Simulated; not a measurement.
`CS[CH2][GeH3]` → `[CH2]SC`• + `[GeH3]`•  (homolysis of the C–Ge bond)

Program: an electronic-structure code. Geometries: PBE0-D4/def2-TZVP. ΔE: electronic, gas phase. CBS: MP2 limit from def2 TZ/QZ plus the TZ coupled-cluster correction, frozen cores. Open shells (•) are unrestricted, without spin–orbit coupling. For Ge outer-core shells are correlated without core-valence functions, which leaves a few kJ/mol of doubt a bond. Scalar relativity is left out up to krypton. Each species was taken in one conformer, which may not be the lowest.

```
        species  MP2/CBS(def2) energy (Eh)
`CS[CH2][GeH3]`                -2554.71034
     `[CH2]SC`•                 -476.75943
      `[GeH3]`•                -2077.82452
```

Question: Work out ΔE.

Answer: ΔE = (-476.75943) + (-2077.82452) − (-2554.71034) = 0.12639 Eh = +331.8 kJ/mol. CCSD(T)/CBS gives +313.4 kJ/mol.

Largest T1 diagnostic among the species: 0.018.

At CCSD(T), def2-SVP lies −18.3 kJ/mol from the extrapolated value and def2-TZVPP −9.9 kJ/mol: correlation converges slowly with the basis, and small sets miss more of it in the bonded molecule than in its fragments. From PBE to PBE0 (25 % exact exchange), in def2-TZVPP and without D4, ΔE moves by +4.3 kJ/mol. Leaving LDA and LC-ωPBE aside and taking each functional with its dispersion term where it has one, the values, not all of them listed here, spread over 31.0 kJ/mol, from r2SCAN-D4 to ωB97X-V. LDA lies +54.1 kJ/mol from PBE without D4, its usual overbinding.

Wall times of runs on species here (4 to 12 atoms): LC-wPBE/def2-TZVPP single point, 2.9 s on 4 threads; PBE0-D4/def2-TZVPP single point (3 runs), 0.7 to 3.6 s each on 2 to 4 threads; PBE0-D4/def2-TZVP relaxation (3 runs), 3.5 to 38 s each on 2 to 4 threads; CCSD(T)/def2-TZVPP single point (3 runs), 2.8 s to 3.8 min each on 2 to 4 threads. The processor was Arm Neoverse V1 (where recorded). Some hosts were shared with other jobs. The program was a development build.
